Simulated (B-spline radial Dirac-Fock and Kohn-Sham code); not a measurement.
## Form factor and incoherent scattering function of Cm¹²⁺

System: Cm¹²⁺ in the configuration [Xe] 4f14 5d10 5f2 6s2 6p2.

Level of theory: Dirac-Fock densities; an atomic code on a B-spline grid. f₀ is the Fourier transform of the spherical electron density, S the Waller-Hartree incoherent function, and s = sin θ/λ. The electron scattering factor follows from the Mott-Bethe formula f_e = 0.023934 Å⁻¹·(Z − f₀)/s².

```tsv
s (Å⁻¹)	f₀	S	f_e (Å)
0	84.000	0.000	–
0.05	83.550	0.435	119.193
0.1	82.238	1.657	32.939
0.15	80.172	3.458	16.837
0.2	77.510	5.582	11.063
0.25	74.435	7.807	8.258
0.3	71.126	9.990	6.615
0.35	67.740	12.071	5.521
0.4	64.398	14.043	4.727
0.45	61.185	15.924	4.115
0.5	58.149	17.737	3.624
0.6	52.677	21.218	2.880
0.7	47.980	24.532	2.346
0.8	43.946	27.673	1.947
0.9	40.454	30.632	1.641
1	37.400	33.401	1.403
1.1	34.694	35.959	1.213
1.2	32.262	38.285	1.059
1.4	28.012	42.260	0.830
1.6	24.410	45.558	0.669
1.8	21.398	48.457	0.551
2	18.970	51.106	0.461
2.5	15.058	56.958	0.310
3	12.888	61.757	0.221
3.5	11.183	65.435	0.166
4	9.567	68.189	0.129
5	6.952	72.053	0.085
6	5.479	74.726	0.060
```

f₀ starts at the number of electrons, 84, and has fallen to half at s ≈ 0.86 Å⁻¹. The sum of ⟨r²⟩ over the electrons is 24.61 bohr². For an ion f_e diverges as s goes to zero, because of the net charge.

Values without a named source are computed, but for edge energies of neutral atoms, which are taken from tables.
